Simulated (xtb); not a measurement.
xtb input (GFN1-xTB):

```bash
xtb mol.xyz --gfn 1 --sp --chrg -1 --uhf 0
```
mol.xyz:
```
4

C     -0.47162423     0.09897286     0.04953549
N      0.72987879    -0.15316896    -0.07666040
H     -1.32838249    -0.67059574     0.14103533
H     -0.95102367     1.14894128     0.09837455
```

Output:

```
-----------------------------------------------------------
     |                   =====================                   |
     |                           x T B                           |
     |                   =====================                   |
     |                         S. Grimme                         |
     |          Mulliken Center for Theoretical Chemistry        |
     |                    University of Bonn                     |
      -----------------------------------------------------------

   xtb is free software: you can redistribute it and/or modify it under
   the terms of the GNU Lesser General Public License as published by
   the Free Software Foundation, either version 3 of the License, or
   (at your option) any later version.

   xtb is distributed in the hope that it will be useful,
   but WITHOUT ANY WARRANTY; without even the implied warranty of
   MERCHANTABILITY or FITNESS FOR A PARTICULAR PURPOSE.  See the
   GNU Lesser General Public License for more details.

   Cite this work as:
   * C. Bannwarth, E. Caldeweyher, S. Ehlert, A. Hansen, P. Pracht,
     J. Seibert, S. Spicher, S. Grimme, WIREs Comput. Mol. Sci., 2020, 11,
     e01493. DOI: 10.1002/wcms.1493

   for GFN2-xTB:
   * C. Bannwarth, S. Ehlert and S. Grimme., J. Chem. Theory Comput., 2019,
     15, 1652-1671. DOI: 10.1021/acs.jctc.8b01176
   for GFN1-xTB:
   * S. Grimme, C. Bannwarth, P. Shushkov, J. Chem. Theory Comput., 2017,
     13, 1989-2009. DOI: 10.1021/acs.jctc.7b00118
   for GFN0-xTB:
   * P. Pracht, E. Caldeweyher, S. Ehlert, S. Grimme, ChemRxiv, 2019, preprint.
     DOI: 10.26434/chemrxiv.8326202.v1
   for GFN-FF:
   * S. Spicher and S. Grimme, Angew. Chem. Int. Ed., 2020, 59, 15665-15673.
     DOI: 10.1002/anie.202004239

   for ALPB and GBSA implicit solvation:
   * S. Ehlert, M. Stahn, S. Spicher, S. Grimme, J. Chem. Theory Comput.,
     2021, 17, 4250-4261. DOI: 10.1021/acs.jctc.1c00471

   for ddCOSMO and CPCM-X implicit solvation:
   * M. Stahn, S. Ehlert, S. Grimme, J. Phys. Chem. A,
     2023, XX, XXXX-XXXX. DOI: 10.1021/acs.jpca.3c04382

   for DFT-D4:
   * E. Caldeweyher, C. Bannwarth and S. Grimme, J. Chem. Phys., 2017,
     147, 034112. DOI: 10.1063/1.4993215
   * E. Caldeweyher, S. Ehlert, A. Hansen, H. Neugebauer, S. Spicher,
     C. Bannwarth and S. Grimme, J. Chem. Phys., 2019, 150, 154122.
     DOI: 10.1063/1.5090222
   * E. Caldeweyher, J.-M. Mewes, S. Ehlert and S. Grimme, Phys. Chem. Chem. Phys.
     2020, 22, 8499-8512. DOI: 10.1039/D0CP00502A

   for sTDA-xTB:
   * S. Grimme and C. Bannwarth, J. Chem. Phys., 2016, 145, 054103.
     DOI: 10.1063/1.4959605

   in the mass-spec context:
   * V. Asgeirsson, C. Bauer and S. Grimme, Chem. Sci., 2017, 8, 4879.
     DOI: 10.1039/c7sc00601b
   * J. Koopman and S. Grimme, ACS Omega 2019, 4, 12, 15120-15133.
     DOI: 10.1021/acsomega.9b02011

   for metadynamics refer to:
   * S. Grimme, J. Chem. Theory Comput., 2019, 155, 2847-2862
     DOI: 10.1021/acs.jctc.9b00143

   for SPH calculations refer to:
   * S. Spicher and S. Grimme, J. Chem. Theory Comput., 2021, 17, 1701-1714
     DOI: 10.1021/acs.jctc.0c01306

   for ONIOM refer to:
   * C. Plett, A. Katbashev, S. Ehlert, S. Grimme, M. Bursch,
     Phys. Chem. Chem. Phys., 2023, 25, 17860-17868. DOI: 10.1039/D3CP02178E

   for DIPRO refer to:
   * J. Kohn, N. Gildemeister, S. Grimme, D. Fazzi, A. Hansen,
     J. Chem. Phys., 2023, just accepted.

   for PTB refer to:
   * S. Grimme, M. Mueller, A. Hansen, J. Chem. Phys., 2023, 158, 124111.
     DOI: 10.1063/5.0137838

   with help from (in alphabetical order)
   P. Atkinson, C. Bannwarth, F. Bohle, G. Brandenburg, E. Caldeweyher
   M. Checinski, S. Dohm, S. Ehlert, S. Ehrlich, I. Gerasimov, C. Hölzer
   A. Katbashev, J. Kohn, J. Koopman, C. Lavigne, S. Lehtola, F. März, M. Müller,
   F. Musil, H. Neugebauer, J. Pisarek, C. Plett, P. Pracht, F. Pultar,
   J. Seibert, P. Shushkov, S. Spicher, M. Stahn, M. Steiner, T. Strunk,
   J. Stückrath, T. Rose, and J. Unsleber

   ID    Z sym.   atoms
    1    6 C      1
    2    7 N      2
    3    1 H      3, 4

           -------------------------------------------------
          |                Calculation Setup                |
           -------------------------------------------------

           -------------------------------------------------
          |                 G F N 1 - x T B                 |
           -------------------------------------------------

        Reference                      10.1021/acs.jctc.7b00118
      * Hamiltonian:
        H0-scaling (s, p, d)           1.850000    2.250000    2.000000
        zeta-weighting                 0.000000
      * Dispersion:
        s8                             2.400000
        a1                             0.630000
        a2                             5.000000
        s9                             0.000000
      * Repulsion:
        kExp                           1.500000
        rExp                           1.000000
      * Coulomb:
        alpha                          2.000000
        third order                    atomic
        anisotropic                    false
      * Halogen bond correction:
        rad-scale                      1.300000
        damping                        0.440000

          ...................................................
          :                      SETUP                      :
          :.................................................:
          :  # basis functions                  12          :
          :  # atomic orbitals                  12          :
          :  # shells                            8          :
          :  # electrons                        12          :
          :  # halogen bonds                     0          :
          :  max. iterations                   250          :
          :  Hamiltonian                  GFN1-xTB          :
          :  restarted?                      false          :
          :  GBSA solvation                  false          :
          :  PC potential                    false          :
          :  electronic temp.          300.0000000     K    :
          :  accuracy                    1.0000000          :
          :  -> integral cutoff          0.2500000E+02      :
          :  -> integral neglect         0.1000000E-07      :
          :  -> SCF convergence          0.1000000E-05 Eh   :
          :  -> wf. convergence          0.2000000E-04 e    :
          :  Broyden damping             0.4000000          :
          :  net charge                         -1          :
          :  unpaired electrons                  0          :
          ...................................................

 iter      E             dE          RMSdq      gap      omega  full diag
   1     -6.5259288 -0.652593E+01  0.849E+00    3.50       0.0  T
   2     -6.5459628 -0.200340E-01  0.505E+00    3.05       1.0  T
   3     -6.5465576 -0.594763E-03  0.147E+00    3.10       1.0  T
   4     -6.5470848 -0.527202E-03  0.273E-01    3.01       1.0  T
   5     -6.5471992 -0.114441E-03  0.677E-02    3.06       1.0  T
   6     -6.5472096 -0.103959E-04  0.314E-03    3.05      15.9  T
   7     -6.5472096 -0.221498E-07  0.214E-04    3.05     234.0  T
   8     -6.5472096 -0.378186E-10  0.954E-06    3.05    5243.2  T
   9     -6.5472096 -0.200728E-12  0.473E-09    3.05  100000.0  T

   *** convergence criteria satisfied after 9 iterations ***

         #    Occupation            Energy/Eh            Energy/eV
      -------------------------------------------------------------
         1        2.0000           -0.3985297             -10.8445
         2        2.0000           -0.3097675              -8.4292
         3        2.0000           -0.2503708              -6.8129
         4        2.0000           -0.1496724              -4.0728
         5        2.0000           -0.1434341              -3.9030
         6        2.0000           -0.0381902              -1.0392 (HOMO)
         7                          0.0737473               2.0068 (LUMO)
         8                          0.1460959               3.9755
         9                          0.1862931               5.0693
        10                          0.4696163              12.7789
        11                          0.4941269              13.4459
        12                          1.0200152              27.7560
      -------------------------------------------------------------
                  HL-Gap            0.1119376 Eh            3.0460 eV
             Fermi-level            0.0177785 Eh            0.4838 eV

 SCC (total)                   0 d,  0 h,  0 min,  0.002 sec
 SCC setup                      ...        0 min,  0.000 sec (  5.221%)
 Dispersion                     ...        0 min,  0.000 sec (  2.432%)
 classical contributions        ...        0 min,  0.000 sec (  2.926%)
 integral evaluation            ...        0 min,  0.000 sec ( 15.922%)
 iterations                     ...        0 min,  0.001 sec ( 42.458%)
 molecular gradient             ...        0 min,  0.000 sec ( 23.031%)
 printout                       ...        0 min,  0.000 sec (  7.381%)

         :::::::::::::::::::::::::::::::::::::::::::::::::::::
         ::                     SUMMARY                     ::
         :::::::::::::::::::::::::::::::::::::::::::::::::::::
         :: total energy              -6.475732808201 Eh    ::
         :: gradient norm              0.017018788624 Eh/a0 ::
         :: HOMO-LUMO gap              3.045976535950 eV    ::
         ::.................................................::
         :: SCC energy                -6.547209618719 Eh    ::
         :: -> electrostatic           0.191503727813 Eh    ::
         :: repulsion energy           0.071960076709 Eh    ::
         :: dispersion energy         -0.000483266191 Eh    ::
         :: halogen bond corr.         0.000000000000 Eh    ::
         :: add. restraining           0.000000000000 Eh    ::
         :: total charge              -1.000000000000 e     ::
         :::::::::::::::::::::::::::::::::::::::::::::::::::::

           -------------------------------------------------
          |                Property Printout                |
           -------------------------------------------------

    * Orbital Energies and Occupations

         #    Occupation            Energy/Eh            Energy/eV
      -------------------------------------------------------------
         1        2.0000           -0.3985297             -10.8445
         2        2.0000           -0.3097675              -8.4292
         3        2.0000           -0.2503708              -6.8129
         4        2.0000           -0.1496724              -4.0728
         5        2.0000           -0.1434341              -3.9030
         6        2.0000           -0.0381902              -1.0392 (HOMO)
         7                          0.0737473               2.0068 (LUMO)
         8                          0.1460959               3.9755
         9                          0.1862931               5.0693
        10                          0.4696163              12.7789
        11                          0.4941269              13.4459
        12                          1.0200152              27.7560
      -------------------------------------------------------------
                  HL-Gap            0.1119376 Eh            3.0460 eV
             Fermi-level            0.0177785 Eh            0.4838 eV

  Mulliken/CM5 charges         n(s)   n(p)   n(d)
     1C     0.10441  0.12033   0.976  2.920  0.000
     2N    -0.79975 -0.91976   1.688  4.112  0.000
     3H    -0.15233 -0.10029   1.152  0.000  0.000
     4H    -0.15233 -0.10029   1.152  0.000  0.000

Wiberg/Mayer (AO) data.
largest (>0.10) Wiberg bond orders for each atom

 ---------------------------------------------------------------------------
Note: The following floating-point exceptions are signalling: IEEE_DENORMAL
normal termination of xtb
     #   Z sym  total        # sym  WBO       # sym  WBO       # sym  WBO
 ---------------------------------------------------------------------------
     1   6 C    3.970 --     2 N    2.129     4 H    0.920     3 H    0.920
     2   7 N    2.274 --     1 C    2.129
     3   1 H    1.018 --     1 C    0.920
     4   1 H    1.018 --     1 C    0.920
 ---------------------------------------------------------------------------

Topologies differ in total number of bonds
Writing topology from bond orders to xtbtopo.mol

 dipole moment from electron density (au)
     X       Y       Z
  -1.1301   0.2372   0.1187  total (Debye):    2.950

           -------------------------------------------------
          | TOTAL ENERGY               -6.475732808201 Eh   |
          | GRADIENT NORM               0.017018788624 Eh/α |
          | HOMO-LUMO GAP               3.045976535950 eV   |
           -------------------------------------------------

------------------------------------------------------------------------
------------------------------------------------------------------------
 total:
 SCF:
```
